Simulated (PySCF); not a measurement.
# At⁺ (astatine, charge +1): M06-L calculation

Configuration: [Xe] 4f14 5d10 6s2 6p4, high-spin 3P determinant. All numbers are calculated (PySCF 2.14, scalar relativity through the core potential, in def2-TZVP with the def2 core potential (60 electrons) (6s5p3d2f, 50 functions)).

```json
{
 "Total energy": "-262.2306 hartree",
 "One-electron energy": "-446.6536 hartree",
 "Hartree (Coulomb) energy": "203.7516 hartree",
 "Exchange-correlation energy": "-19.3286 hartree",
 "⟨S²⟩": "2.0019",
 "⟨L²⟩": "2.019",
 "Sum of ⟨r⟩": "32.27 bohr",
 "Sum of ⟨r²⟩": "57.57 bohr²",
 "Traceless quadrupole moment −½Σ⟨3z² − r²⟩ along its main axis": "-2.56 e·bohr²",
 "Time after the integrals": "2.1 s of wall time on 1 thread of Neoverse-V1 (shared host)"
}
```

```
shell  electrons  mean orbital energy (hartree)  spread (hartree)  rms radius, mean of both spins (bohr)
 5s α          1                       -7.26679                 0                                  0.848
 5s β          1                       -7.26047                 0                                  0.848
 5p α          3                       -4.74603           0.02027                                  0.959
 5p β          3                       -4.74028           0.01744                                  0.959
 5d α          5                       -1.82315           0.02407                                   1.20
 5d β          5                       -1.81182           0.01687                                   1.20
 6s α          1                       -1.03635                 0                                   2.06
 6s β          1                       -0.98718                 0                                   2.06
 6p α          3                       -0.54411           0.03707                                   2.63
 6p β          1                       -0.49958                 0                                   2.63
```

Energies and moments cover only the electrons outside the core potential. Spin-orbit coupling is strong in this species (close to jj coupling), so the high-spin LS determinant is a model state, not a physical level.
